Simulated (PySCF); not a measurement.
One of the candidates below gave these computed data.

All candidates are C5H6N2O.

- Rotational structure: rotational constants A, B, C: 5.537, 1.339, 1.139 GHz [GFN2-xTB]
- NMR, other nuclei: isotropic shieldings of nuclei other than C and H, by class: -34 (1 N), 144 (1 N), -69 (1 O) ppm [GIAO PBE0/pcSseg-1]
- Dipole: 3.25 D [PBE0/pcSseg-1]
- 1H NMR: chemical shifts (computed TMS as zero) by class: 4.15 (1 H), 3.71 (1 H), 3.67 (1 H), 3.07 (1 H), 2.51 (1 H), 2.50 (1 H) ppm [GIAO PBE0/pcSseg-1]
- 13C NMR: chemical shifts (computed TMS as zero) by class: 172.5 (1 C), 124.8 (1 C), 48.3 (1 C), 37.1 (1 C), 24.1 (1 C) ppm [GIAO PBE0/pcSseg-1]

Electronic properties: PySCF, gas phase, density fitting. Levels stand in brackets. The structure is a single GFN2-xTB conformer in the gas phase; no vibrational or solvent corrections. Each NMR value is the plain mean over a class of atoms that symmetry, rotation or inversion makes alike.

Task: Which candidate is it?
A. `COc1cnccn1`
B. `Cn1ccc(C=O)n1`
C. `Nc1cnccc1O`
D. `CCO[C@H]1N=C1C#N`
E. `N#C[C@@H]1CNC(=O)C1`

Result: E. It is `N#C[C@@H]1CNC(=O)C1`. Numbering: `[N:1]#[C:2][C@@H:3]1[CH2:4][NH:5][C:6](=[O:7])[CH2:8]1`. Its formula, C5H6N2O, gives 4 degrees of unsaturation: 1 ring and 3 π bonds in the structure found. 5 carbons fall into 5 classes; from least to most shielded: amide carbonyl carbon [C6] (172.5 ppm), nitrile carbon [C2] (124.8 ppm), ring sp3 carbon bound to nitrogen [C4] (48.3 ppm), sp3 carbon next to a carbonyl [C8] (37.1 ppm), sp3 carbon next to a nitrile [C3] (24.1 ppm). Hydrogen classes from least to most shielded: 1 H on an amide nitrogen, N5 (4.15 ppm), 1 H on an sp3 carbon bound to nitrogen, C4 (3.71 ppm), 1 H on an sp3 carbon bound to nitrogen, C4 (3.67 ppm), 1 H on an sp3 carbon next to a nitrile, C3 (3.07 ppm), 1 H on an sp3 carbon next to a carbonyl, C8 (2.51 ppm), 1 H on an sp3 carbon next to a carbonyl, C8 (2.50 ppm). The other shieldings belong to: -34 ppm, nitrile nitrogen [N1]; 144 ppm, amide nitrogen [N5]; -69 ppm, amide oxygen [O7]. The optimised geometry has point group C1 and is an asymmetric top.

The others, at the same levels:
- `CCO[C@H]1N=C1C#N` fails: its computed 13C shifts are 180.2 (1 C), 113.6 (1 C), 66.0 (1 C), 64.7 (1 C), 17.2 (1 C) ppm, 1H shifts are 4.14 (1 H), 4.05 (1 H), 3.86 (1 H), 1.28 (3 H) ppm and rotational constant A is 6.305 GHz (against 5.537 GHz).
- `Nc1cnccc1O` fails: its computed 13C shifts are 154.2 (1 C), 144.1 (1 C), 140.5 (1 C), 136.1 (1 C), 112.9 (1 C) ppm, 1H shifts are 8.26 (1 H), 8.06 (1 H), 6.47 (1 H), 4.15 (1 H), 3.49 (2 H) ppm and rotational constant A is 3.401 GHz (against 5.537 GHz).
- `COc1cnccn1` fails: its computed 13C shifts are 167.6 (1 C), 147.6 (1 C), 142.1 (1 C), 140.1 (1 C), 55.9 (1 C) ppm, 1H shifts are 8.56 (1 H), 8.45 (1 H), 8.39 (1 H), 4.15 (3 H) ppm and smallest rotational constant is 1.299 GHz (against 1.139 GHz).
- `Cn1ccc(C=O)n1` fails: its computed 13C shifts are 191.1 (1 C), 157.6 (1 C), 135.3 (1 C), 113.6 (1 C), 40.0 (1 C) ppm, 1H shifts are 10.22 (1 H), 7.31 (1 H), 7.07 (1 H), 4.04 (3 H) ppm and rotational constant A is 6.796 GHz (against 5.537 GHz).

Each candidate is one conformer, not necessarily the lowest. The conformers computed, where there is a choice (atom-mapped SMILES and torsion angles):
- `[CH3:1][CH2:2][O:3][C@H:4]1[N:5]=[C:6]1[C:7]#[N:8]`: C1–C2–O3–C4 180°, C2–O3–C4–N5 74°
- `[NH2:1][c:2]1[cH:3][n:4][cH:5][cH:6][c:7]1[OH:8]`: H–N1–C2–C3 24°, H–N1–C2–C3 164°, H–O8–C7–C6 2°
- `[CH3:1][O:2][c:3]1[cH:4][n:5][cH:6][cH:7][n:8]1`: C1–O2–C3–C4 179°
- `[CH3:1][n:2]1[cH:3][cH:4][c:5]([CH:6]=[O:7])[n:8]1`: C4–C5–C6–O7 0°

The conformers of `N#C[C@@H]1CNC(=O)C1` aren't listed.

Timing: 8 timed runs behind this (inputs of 14 atoms) took 16 to 37 s of wall time each (median 18 s), on one thread of Arm Neoverse V1 (where recorded). Some hosts were shared with other jobs, which can slow a run.
